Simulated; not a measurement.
Task: Species: Sg XII. Configuration: [Rn] 5f8 7s1 (not the ground configuration). Method: scalar-relativistic Kohn-Sham, LDA (Slater exchange, Perdew-Wang correlation), spin-unpolarised, spherical densities, finite nucleus; Fermi nuclear charge, rms radius 5.97 fm (estimated from 0.836 A^(1/3) + 0.57 fm); computed with a radial shooting solver on a logarithmic mesh with Libxc functionals. Some entries of the table are withheld. Estimate them.

orbital  occ.  eigenvalue (hartree)  <1/r> (bohr^-1)
1s          2             -6092.945            163.0
2s          2             -1214.209            38.52
2p          6             -948.7094            29.08
3s          2                   (1)            13.92
3p          6             -254.5871            11.34
3d         10             -205.8340            10.31
4s          2             -95.70229            6.110
4p          6                   (2)            5.116
4d         10             -53.90971            4.599
4f         14             -35.89094            4.256
5s          2             -29.10710            2.887
5p          6             -21.39610            2.422
5d         10             -14.69484            2.078
6s          2             -10.12027            1.369
5f          8              -8.38491            1.687
6p          6              -7.78875            1.135
7s          1              -4.90244              (3)

Result: 
(1) 3s eigenvalue (hartree): -326.0774
(2) 4p eigenvalue (hartree): -72.48147
(3) 7s <1/r> (bohr^-1): 0.7298

The calculation behind this took 0.16 s on one thread (processor not recorded).
